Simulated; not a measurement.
Rf I, configuration [Rn] 5f14 7s1 7p3 (not the ground configuration). Calculated with a radial shooting solver on a logarithmic mesh with Libxc functionals: scalar-relativistic Kohn-Sham, PBE, spin-polarised, spherical densities, point nucleus; open shells are filled with parallel spins first (spin-orbit coupling, left out, can overturn this in heavy ions).

Normalised radial functions P(r) = r R(r), r in bohr:

```
   r/bohr * 6s down, o 5f up, + 7p up (the largest magnitude, 1.09, reaches the edge; | marks zero, & curves that meet)
 0.001509                             &  *
 0.002458                             &   *
 0.004005                             &   *
 0.006524                             &  *
  0.01063                             o&
  0.01731                          *  o+
  0.02821                       *     o+
  0.04558                           * +o
  0.07426                           + |   o  *
    0.121                            +|  *       o
   0.1971                  *          | +            o
    0.321                             +  o  *
    0.523        o                +   |          *
    0.852  o  *                       |   +
    1.388       *      o              |    +
    2.261                      +  &   |
    3.683               +            o*
    5.952                     +       &
    9.697                            +&
```

6s down: eigenvalue -85.024 eV, 5 radial nodes at r = 0.0120, 0.0513, 0.133, 0.289, 0.612 bohr, <r> = 1.14 bohr, 90 % of the charge inside 1.61 bohr. 5f up: eigenvalue -24.886 eV, 1 radial node at r = 0.344 bohr, <r> = 0.937 bohr, 90 % of the charge inside 1.47 bohr. 7p up: eigenvalue -3.914 eV, 5 radial nodes at r = 0.0503, 0.142, 0.321, 0.693, 1.75 bohr, <r> = 4.18 bohr, 90 % of the charge inside 6.08 bohr.

Run time: the calculation behind this took 0.39 s of wall time on one thread (processor not recorded).
